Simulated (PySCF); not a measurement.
Compound: Au(pzH)F, C3H4AuFN2 (singlet state).
Bonds: Au1–N2, Au1–F11, N2–C3, N2–N6, C3–C4, C4–C5, C5–N6. Hydrogens: H7 on C3; H8 on C4; H9 on C5; H10 on N6.

Method used: PySCF 2.14.0, PBE0-D3(BJ)/def2-SVP geometry optimisation, gas phase, def2 core potentials past Kr.

Task: What internal coordinates does the optimisation give?

Result: 
```csv
bond,length (Å)
Au1–N2,2.004
Au1–F11,1.922
N2–C3,1.332
N2–N6,1.334
C3–C4,1.404
C3–H7,1.087
C4–C5,1.383
C4–H8,1.086
C5–N6,1.346
C5–H9,1.087
N6–H10,1.013
```

A selection of angles:
```csv
angle,degrees
N2–Au1–F11,179.9
Au1–N2–C3,130.6
Au1–N2–N6,123.0
C3–N2–N6,106.4
N2–C3–C4,110.1
N2–C3–H7,119.9
C4–C3–H7,130.1
C3–C4–C5,105.0
C3–C4–H8,127.7
C5–C4–H8,127.4
C4–C5–N6,106.8
C4–C5–H9,131.8
N6–C5–H9,121.4
N2–N6–C5,111.8
N2–N6–H10,119.2
C5–N6–H10,129.0
```

Dihedral angles: Au1–N2–C3–C4 180° (antiperiplanar); Au1–N2–N6–C5 180° (antiperiplanar); N2–C3–C4–C5 0° (synperiplanar); C3–C4–C5–N6 0° (synperiplanar); C4–C5–N6–N2 0° (synperiplanar).

N6 (nitrogen bonded to C, N and H) is planar (angles 129.0°, 119.2° and 111.8°, sum 360.0°, 0.00 Å off the plane of its three neighbours). The 7 heavy atoms lie in one plane (0.000 Å rms). N2 (nitrogen bonded to Au, C and N) is planar (angles 130.6°, 123.0° and 106.4°, sum 360.0°, 0.00 Å off the plane of its three neighbours). The 2 C–C bonds span 1.383 Å (C4–C5) to 1.404 Å (C3–C4), a spread of 0.021 Å.

Point group: Cs (tolerance 0.08 Å). Stationary, but not proved a minimum.

Time and hardware: the PBE0-D3(BJ)/def2-SVP geometry optimisation behind this (11 atoms in its input) took 62 s (wall time) on one thread of Intel Xeon 6975P-C, with a peak memory of 0.53 GiB. The host was shared with other jobs.
